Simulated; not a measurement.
[closo-2-CB6 (H on C)]- (CH7B6⁻), 14 atoms. Hardware: 4 threads of Intel Xeon on a shared host.

Correlated methods freeze 7 core orbitals.

**Question.** How many basis functions does each of these runs have, and roughly what does it cost? PBE-D4/def2-SVPD, charge -1 singlet, relaxation, 4 steps; HF/STO-3G, charge -1 singlet, energy; HSE06-D4/def2-TZVPD, charge -1 singlet, energy, from earlier orbitals; CCSD(T)/def2-SVPD, charge -1 singlet, energy, from earlier orbitals; revPBE-D4/def2-TZVPD, charge -1 singlet, energy, from earlier orbitals; CAM-B3LYP-D4/def2-TZVPD, charge -1 singlet, energy, from earlier orbitals; MP2/def2-TZVPD, charge -1 singlet, energy, from earlier orbitals; PBE-D4/def2-TZVPD, charge -1 singlet, energy and forces, from earlier orbitals; r2SCAN-D4/def2-TZVPD, charge -1 singlet, energy, from earlier orbitals; PBE0-D4/def2-TZVPD, charge -1 singlet, energy, from earlier orbitals.

**Answer.** Other jobs shared the machine, so times can vary by a factor of up to 3. A dash marks memory too small to be measured apart from the calling script's.

```json
{"run": "HF/STO-3G, charge -1 singlet, energy", "functions": "42", "fitting or Cholesky vectors": "573", "wall time": "0.2 s", "peak host memory (GiB)": "–"}
{"run": "revPBE-D4/def2-TZVPD, charge -1 singlet, energy, from earlier orbitals", "functions": "322", "fitting or Cholesky vectors": "1521", "wall time": "3.4 s", "peak host memory (GiB)": "–"}
{"run": "PBE-D4/def2-TZVPD, charge -1 singlet, energy and forces, from earlier orbitals", "functions": "322", "fitting or Cholesky vectors": "1521", "wall time": "4.3 s", "peak host memory (GiB)": "–"}
{"run": "PBE0-D4/def2-TZVPD, charge -1 singlet, energy, from earlier orbitals", "functions": "322", "fitting or Cholesky vectors": "1521", "wall time": "4.3 s", "peak host memory (GiB)": "0.82"}
{"run": "HSE06-D4/def2-TZVPD, charge -1 singlet, energy, from earlier orbitals", "functions": "322", "fitting or Cholesky vectors": "1521", "wall time": "4.7 s", "peak host memory (GiB)": "0.89"}
{"run": "r2SCAN-D4/def2-TZVPD, charge -1 singlet, energy, from earlier orbitals", "functions": "322", "fitting or Cholesky vectors": "1521", "wall time": "4.9 s", "peak host memory (GiB)": "–"}
{"run": "CAM-B3LYP-D4/def2-TZVPD, charge -1 singlet, energy, from earlier orbitals", "functions": "322", "fitting or Cholesky vectors": "1521", "wall time": "6 s", "peak host memory (GiB)": "1.1"}
{"run": "PBE-D4/def2-SVPD, charge -1 singlet, relaxation, 4 steps", "functions": "196", "fitting or Cholesky vectors": "1571", "wall time": "6 s", "peak host memory (GiB)": "–"}
{"run": "MP2/def2-TZVPD, charge -1 singlet, energy, from earlier orbitals", "functions": "322", "fitting or Cholesky vectors": "2116", "wall time": "7.5 s", "peak host memory (GiB)": "1.1"}
{"run": "CCSD(T)/def2-SVPD, charge -1 singlet, energy, from earlier orbitals", "functions": "196", "fitting or Cholesky vectors": "1949", "wall time": "32 s", "peak host memory (GiB)": "3"}
```
